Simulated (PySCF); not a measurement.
3-fluoroaniline: proton affinities at several levels

Structure: `Nc1cccc(F)c1` (C6H6FN). Non-hydrogen atoms are numbered in `[NH2:1][c:2]1[cH:3][cH:4][cH:5][c:6]([F:7])[cH:8]1`. These are map numbers, not IUPAC locants.

All levels share the PBE0-D3(BJ)/def2-SVP structures and the PBE0-D3(BJ)/def2-SVP thermal terms; only the single-point energies (PySCF) change. Values are proton affinities (298 K, kJ/mol).

At r2SCAN-D3(BJ)/ma-def2-SVP (grid 3):
| quantity | value |
| --- | --- |
| C5 | 870 |
| C3 | 858 |
| N1 | 849 |
| C8 | 850 |
| C4 | 760 |

What does ωB97X-D3(BJ)/def2-TZVP give?

C5: 891 (change 21); C3: 878 (change 19); N1: 871 (change 22); C8: 865 (change 15); C4: 755 (change -5).

Caveats: ma-def2-SVP is a small basis, whose errors can reach tens of kJ/mol; the order of C5 and C3, of C3 and C8, of C8 and N1 is undecided: the gaps lie inside the method's error (some 20 kJ/mol, one structure a species).

Differences come from unrounded values, so a last digit can differ from that of the printed terms.

Run times: of two timed runs behind this (inputs of 14 atoms), the shorter needed 3.6 min of wall time and the longer 48 min, on one thread of Intel Xeon 6975P-C. The hosts were shared, so the times are rough.
